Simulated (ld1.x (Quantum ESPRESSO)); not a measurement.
Building the RRKJ potential for Ag (Z = 47) (PBE, scalar-relativistic).

| Property | Result |
| --- | --- |
| Element | silver |
| Generator | ld1.x (Quantum ESPRESSO) 7.5 |
| Type | norm-conserving RRKJ (Kleinman–Bylander form) |
| Functional | PBE |
| Relativity | scalar-relativistic |
| Frozen core | [Ar] 3d10 |
| Valence charge | 19 |
| Reference configuration | 4s2 4p6 4d10 5s1 5p0 |
| Partial waves | 4s (bound): rc 1.00 bohr; 4p (bound): rc 1.35 bohr; 4d (bound): rc 1.15 bohr |
| Local potential | all-electron potential smoothed inside 0.85 bohr (lloc = -1) |
| Core correction | none |

Occupied shells without a wave of their own: 5s. They enter only through the test configuration that unscreens the potential.

All-electron outer shells of the reference configuration (PBE, scalar-relativistic, ld1.x):

| shell | level (eV) | outermost node (bohr) | outermost maximum (bohr) |
| --- | --- | --- | --- |
| 3p | -557.49 | 0.15 | 0.32 |
| 3d | -358.48 | – | 0.27 |
| 4s | -95.05 | 0.44 | 0.82 |
| 4p | -58.57 | 0.44 | 0.87 |
| 4d | -7.44 | 0.43 | 1.04 |
| 5s | -4.40 | 1.11 | 2.49 |
| 5p | -0.74 | 1.25 | 3.86 |

Question: Is a potential produced?

Answer: No. ld1.x (Quantum ESPRESSO) 7.5 stopped with "compute_phi: phi has nodes before r_c": the RRKJ expansion in Bessel functions gave a pseudo-wave with a node inside its radius. Before that it printed "This function has    1 nodes for 0 < r <    1.000".

Run time: the calculation behind this lasted 0.09 s of wall time on one thread (processor not recorded).
